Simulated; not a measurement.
Minus the highest occupied eigenvalue as an estimate of the ionisation energy, N to N6+. The LB94 potential has the -1/r tail that LDA and GGA lack but no energy functional. All-electron calculation, non-relativistic Kohn-Sham, LB94 model potential, spin-polarised, spherical densities, point nucleus; open shells are filled with parallel spins first. Program: a radial shooting solver on a logarithmic mesh with Libxc functionals.

\begin{tabular}{lrrrrrr}
species & configuration & HOMO & -e(HOMO) (eV) & <r> (bohr) & IE, NIST (eV) & kind \\ \hline
N & [He] 2s2 2p3 & 2p up & 13.891 & 1.40 & 14.534 & exp. \\
N+ & [He] 2s2 2p2 & 2p up & 28.620 & 1.23 & 29.601 & semi-emp. \\
N2+ & [He] 2s2 2p1 & 2p up & 46.088 & 1.11 & 47.445 & semi-emp. \\
N3+ & [He] 2s2 & 2s & 75.384 & 1.11 & 77.474 & exp. \\
N4+ & [He] 2s1 & 2s up & 97.053 & 1.05 & 97.890 & exp. \\
N5+ & [He] & 1s & 539.55 & 0.228 & 552.07 & theory \\
N6+ & 1s1 & 1s up & 651.28 & 0.216 & 667.05 & theory \\
\end{tabular}

Reference values: NIST Atomic Spectra Database (exp. = measured, semi-emp. = semi-empirical, theory = theoretical value adopted there). Open shells are spherical and high-spin; term and fine-structure splittings are not resolved.

Run times: 7 timed runs behind this took 0.03 to 3.5 s of wall time each (median 0.06 s), on one thread (processor not recorded).
